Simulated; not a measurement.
Basis-set extrapolation for `S[Si@H]1O[C@@H]1Cl` (PBE0-D4/def2-TZVP geometry, frozen core, the Gaussian-basis code of the program). Multiplicity 1, RHF reference.

|  | def2-TZVPP | def2-QZVPP |
| --- | --- | --- |
| HF | -1260.532234 | -1260.570869 |
| MP2 correlation | -0.879490 | -0.953665 |
| CCSD(T) correlation | -0.966460 | not run |

Energies in hartree. Use E(X) = E(∞) + A·exp(−7.88·√X) for Hartree–Fock and E(X) = E(∞) + B·X^(−2.97) for correlation, with X = 3 and 4, and add CCSD(T) minus MP2 of the smaller set to the MP2 limit.

**Question.** What is the CCSD(T) energy at the basis-set limit?

**Answer.** HF limit: -1260.570869 + (-0.038635) × 0.13774 = -1260.57619. MP2 limit: -0.953665 + (-0.074175) × 0.74074 = -1.00861. Higher-order term: -0.966460 − (-0.879490) = -0.08697. Total: -1261.67177 hartree, 454.4 kJ/mol below CCSD(T)/def2-TZVPP.

Wall-clock times of runs on this molecule (8 atoms): PBE0-D4/def2-TZVPP single point, 2.9 s; PBE0-D4/def2-TZVP vibrational analysis, 1.8 min. They ran on 4 threads of Arm Neoverse V2. The hosts were shared, and the program was a development build.
